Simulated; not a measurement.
Species: No+. Configuration: [Xe] 4f14 5d10 5f14 6s1.75 6p6 7s1.25 (fractional occupations, a model configuration). Method: Dirac Kohn-Sham, BLYP, spin-unpolarised, spherical densities, point nucleus; computed with a radial shooting solver on a logarithmic mesh with Libxc functionals.

X-ray form factor f0, the Fourier transform of the density (f0(0) = 101):

sin(theta)/lambda (1/angstrom)  f0 (electrons)
0.05                                    99.810
0.1                                     96.668
0.15                                    92.402
0.2                                     87.641
0.25                                    82.746
0.3                                     77.949
0.4                                     69.193
0.5                                     61.870
0.6                                     55.867
0.8                                     46.744
1                                       40.130
1.25                                    33.891
1.5                                     28.879
2                                       21.153

Timing: the run behind this needed 0.21 s of wall time on one thread of Arm Neoverse V2. The host was shared with other jobs.
